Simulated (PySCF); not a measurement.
Molfile (atoms numbered from 1):
```
C3H10N2O2Si3
     RDKit          3D

 20 20  0  0  0  0  0  0  0  0999 V2000
    2.0029    1.4454   -0.1111 Si  0  0  0  0  0  4  0  0  0  0  0  0
    1.4375    1.1104   -1.6013 O   0  0  0  0  0  0  0  0  0  0  0  0
    0.6842    0.2000   -2.6928 Si  0  0  0  0  0  4  0  0  0  0  0  0
    0.0470   -1.1301   -1.9946 O   0  0  0  0  0  0  0  0  0  0  0  0
   -0.3072   -1.9396   -0.6513 Si  0  0  0  0  0  4  0  0  0  0  0  0
   -0.8967   -0.8106    0.5522 N   0  0  0  0  0  0  0  0  0  0  0  0
   -1.7262    0.2620    0.3293 C   0  0  0  0  0  0  0  0  0  0  0  0
   -1.9320    0.8616    1.5317 C   0  0  0  0  0  0  0  0  0  0  0  0
   -1.2531    0.1870    2.5045 N   0  0  0  0  0  0  0  0  0  0  0  0
   -0.6566   -0.7888    1.8941 C   0  0  0  0  0  0  0  0  0  0  0  0
    2.9831    2.4963   -0.3690 H   0  0  0  0  0  0  0  0  0  0  0  0
    0.8822    1.8953    0.7074 H   0  0  0  0  0  0  0  0  0  0  0  0
    2.6196    0.2308    0.4267 H   0  0  0  0  0  0  0  0  0  0  0  0
    1.6765   -0.3006   -3.6290 H   0  0  0  0  0  0  0  0  0  0  0  0
   -0.4352    0.9729   -3.2076 H   0  0  0  0  0  0  0  0  0  0  0  0
    0.8859   -2.5457   -0.0753 H   0  0  0  0  0  0  0  0  0  0  0  0
   -1.3877   -2.8381   -1.0388 H   0  0  0  0  0  0  0  0  0  0  0  0
   -2.0787    0.4935   -0.6545 H   0  0  0  0  0  0  0  0  0  0  0  0
   -2.5164    1.7276    1.7701 H   0  0  0  0  0  0  0  0  0  0  0  0
   -0.0342   -1.5187    2.3717 H   0  0  0  0  0  0  0  0  0  0  0  0
  1  2  1  0
  2  3  1  0
  3  4  1  0
  4  5  1  0
  5  6  1  0
  6  7  1  0
  7  8  2  0
  8  9  1  0
  9 10  2  0
 10  6  1  0
  1 11  1  0
  1 12  1  0
  1 13  1  0
  3 14  1  0
  3 15  1  0
  5 16  1  0
  5 17  1  0
  7 18  1  0
  8 19  1  0
 10 20  1  0
M  END
```

All values are calculated (PySCF 2.14): GIAO PBE0/pcSseg-1 shieldings, coordinates at the GFN2-xTB level. Non-relativistic, a single conformation, one averaged value for each set of equivalent atoms, in vacuum.

Question: List the cross peaks expected in HSQC, COSY and HMBC spectra.

Answer: 

HSQC (one-bond C–H):
```csv
δH,δC
7.64 (H19),139.6 (C8)
7.45 (H20),141.9 (C10)
7.16 (H18),122.4 (C7)
```

COSY cross peaks (H two or three bonds apart, from the bond graph; peaks can be absent where the dihedral angle is near 90°):
```csv
δH,δH
7.64 (H19),7.16 (H18)
```

HMBC (two and three bonds, from the bond graph):
```csv
δH,δC
7.64 (H19),"141.9 (C10), 122.4 (C7)"
7.45 (H20),"139.6 (C8), 122.4 (C7)"
7.16 (H18),"141.9 (C10), 139.6 (C8)"
5.60 (H16/H17),"141.9 (C10), 122.4 (C7)"
```

Scale: 1H (σref 31.72) and 13C (σref 186.93) vs TMS (reference shieldings calculated alike).

Shifts are as computed. Against solution values, carbons near 30 ppm lie about +3 ppm off and those near 130 ppm about +5 ppm. Of 1211 compounds with measured shifts, 218 miss one by over three times the rms of a fit or turn the order of signals round; such compounds aren't used in these exercises.

Cost: the PBE0/pcSseg-1 NMR shielding run behind this (20 atoms in its input) took 61 s on one thread (processor not recorded).
